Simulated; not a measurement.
# Abstraction of H: CH2I2 + C3H3O → CHI2 + C3H4O

Species: CH2I2 `ICI`, singlet; C3H3O `C#CC[O]`, doublet; CHI2 `I[CH]I`, doublet; C3H4O (propargyl alcohol) `C#CCO`, singlet. A radical takes H: the energy is the difference in strength between the C–H bond broken and the O–H bond made.

Shapes, held fixed at every level: PBE0-D4/def2-TZVP. Flexible molecules stand in one conformer, not always the lowest. Programs: an electronic-structure code. The zero-point and thermal change to 298 K, harmonic and unscaled (PBE0-D4/def2-TZVP), is +4.5 kJ/mol.

Q: Estimate ΔH(298 K) of this reaction.

A: The highest level, CCSD(T)/def2-TZVPP, gives ΔH(298 K) = -38.4 kJ/mol; the levels span -52.4 to +13.3. They disagree on the sign: 1 of 8 are positive. The column of differences is taken from that level and isn't an error. No measured value is set beside it here. Open shells run unrestricted unless RO is named. For atoms past krypton def2 sets carry core potentials with scalar relativity. Correlated rows may include outer-core shells of I, which these sets cover unevenly. Core time is wall time times threads, on shared x86 and Arm servers, and rough.

```
                level                    kind  ΔH(298 K) (kJ/mol)  less CCSD(T)/def2-TZVPP core time (sum over the molecules)
          HF/def2-SVP            Hartree–Fock               +13.3                    +51.7                                  –
     SPW92/def2-TZVPP                     LDA               -52.0                    -13.6                               21 s
    PBE-D4/def2-TZVPP                     GGA               -35.1                     +3.3                               39 s
  BHLYP-D4/def2-TZVPP           global hybrid               -20.9                    +17.5                               53 s
r2SCAN0-D4/def2-TZVPP           global hybrid               -31.8                     +6.6                               84 s
   wB97X-V/def2-TZVPP  range-separated hybrid               -29.3                     +9.1                            1.9 min
       MP2/def2-TZVPP     perturbation theory               -52.4                    -14.0                                  –
   CCSD(T)/def2-TZVPP   coupled cluster or CI               -38.4                      0.0                            9.3 min
```

Time and hardware: 32 timed runs behind this (inputs of 4 to 8 atoms) took 0.6 to 92 s of wall time each (median 6.8 s), on 2 to 4 threads of Arm Neoverse V1 (where recorded). Among them: PBE-D4/def2-TZVPP single point (4 runs), 1.1 to 7 s each; BHLYP-D4/def2-TZVPP single point (4 runs), 1.1 to 9 s each; CCSD(T)/def2-SVP single point (4 runs), 1.1 to 9 s each; wB97X-V/def2-TZVPP single point (4 runs), 3.2 to 20 s each; CCSD(T)/def2-TZVPP single point (4 runs), 21 to 92 s each; PBE0-D4/def2-TZVP vibrational analysis (4 runs), 42 to 86 s each. This isn't a like-for-like benchmark. Some hosts were shared with other jobs. The program was a development build.
